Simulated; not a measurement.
All-electron atom: Md V in [Rn] 5f11. Method: scalar-relativistic Kohn-Sham, PBEsol, spin-polarised, spherical densities, point nucleus; open shells are filled with parallel spins first (spin-orbit coupling, left out, can overturn this in heavy ions); computed with a radial shooting solver on a logarithmic mesh with Libxc functionals. Some entries of the table are withheld. Estimate them.

orbital  occ.  eigenvalue (eV)  <r^2> (bohr^2)  <r> (bohr)
1s down     1        -146696.2       0.0001976     0.01177
1s up       1        -146696.2       0.0001976     0.01177
2s up       1        -28501.73        0.002918     0.04939
2s down     1        -28501.71        0.002918     0.04939
2p up       3        -22741.42        0.002775     0.04752
2p down     3        -22741.40        0.002775     0.04752
3s up       1        -7438.353         0.01877      0.1279
3s down     1        -7437.875         0.01876      0.1279
3p up       3        -5875.247         0.02106      0.1346
3p down     3        -5874.734         0.02106      0.1346
3d up       5        -4726.022         0.01770      0.1231
3d down     5        -4725.610         0.01770      0.1231
4s up       1        -2028.587         0.08496      0.2744
4s down     1        -2028.264         0.08496      0.2744
4p up       3        -1520.917          0.1024      0.3004
4p down     3        -1520.638          0.1024      0.3004
4d up       5        -1083.133          0.1106      0.3103
4d down     5        -1082.821          0.1106      0.3103
4f up       7        -643.2249          0.1041      0.2995
4f down     7        -642.7519          0.1040      0.2995
5s up       1        -506.1953          0.3442      0.5549
5s down     1        -504.7849          0.3436      0.5544
5p up       3        -342.8697          0.4473      0.6314
5p down     3        -341.1115          0.4465      0.6307
5d up       5        -191.8776             (1)      0.7263
5d down     5        -189.9010             (2)      0.7259
6s up       1        -108.9991           1.593       1.195
6s down     1        -107.3902           1.606       1.200
6p up       3              (3)           2.442       1.478
6p down     3              (4)           2.475       1.488
5f up       7         -53.6742           1.177         (5)
5f down     4         -51.7887           1.199         (6)

Answer. 
(1) 5d up <r^2> (bohr^2): 0.5986
(2) 5d down <r^2> (bohr^2): 0.5980
(3) 6p up eigenvalue (eV): -69.1843
(4) 6p down eigenvalue (eV): -68.0665
(5) 5f up <r> (bohr): 0.9943
(6) 5f down <r> (bohr): 1.002

Cost: the calculation behind this took 0.4 s of wall time on one thread (processor not recorded).
